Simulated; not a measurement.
Reactions of `B[SiH2][SiH](C)Cl`.

Gas-phase electronic energies from the program, PBE0-D4/def2-TZVP geometries. CCSD(T)/CBS adds triple-zeta CCSD(T) − MP2 to the extrapolated MP2 energy (def2 sets, frozen cores). This one scheme is used for every species. Functionals use def2-TZVPP. One conformer a species, not always the lowest. Close contacts that the SMILES don't draw, and that count in the energies: Cl···B 2.25 Å in `B[SiH2][SiH](C)Cl`; Cl···B 2.28 Å in `B[SiH2][SiH2]Cl`.

```
                                                                         reaction  CCSD(T)/CBS(def2) (kJ/mol)
                          `B[SiH2][SiH](C)Cl` + CH₃OH → `B[SiH2]OC` + `C[SiH2]Cl`                         -85
                         `B[SiH2][SiH](C)Cl` + `OBF` → `B[SiH2]OBF` + `C[SiH2]Cl`                         -82
                   `B[SiH2][SiH](C)Cl` + `OC(S)S` → `CSC(O)S` + `B[SiH2][SiH2]Cl`                          54
                       `B[SiH2][SiH](C)Cl` + `CNN` → `CN(C)N` + `B[SiH2][SiH2]Cl`                          61
              `B[SiH2][SiH](C)Cl` + `N[SiH2]F` → `B[SiH2][SiH](N)F` + `C[SiH2]Cl`                           1
                             `B[SiH2][SiH](C)Cl` + NH₃ → `B[SiH2]N` + `C[SiH2]Cl`                           ?
`B[SiH2][SiH](C)Cl` + `[F][Al]([F])[Cl]` → `C[SiH](Cl)[Al]([F])[Cl]` + `B[SiH2]F`                           ?
```

Fill in the missing values. (Best estimate.)

The program gave: `B[SiH2][SiH](C)Cl` + NH₃ → `B[SiH2]N` + `C[SiH2]Cl`: -38.3 kJ/mol; `B[SiH2][SiH](C)Cl` + `[F][Al]([F])[Cl]` → `C[SiH](Cl)[Al]([F])[Cl]` + `B[SiH2]F`: +48.9 kJ/mol.

Largest T1 diagnostic: 0.014, for `B[SiH2][SiH](N)F`.

Wall-clock times of runs on species here (4 to 13 atoms): PBE0-D4/def2-TZVPP single point (18 runs), 0.46 to 7 s each; PBE0-D4/def2-TZVP vibrational analysis (15 runs), 7.5 s to 4.3 min each. They ran on 2 to 4 threads of various AMD EPYC, Arm Neoverse and Intel Xeon processors (where recorded). Some hosts were shared, and the program was a development build.
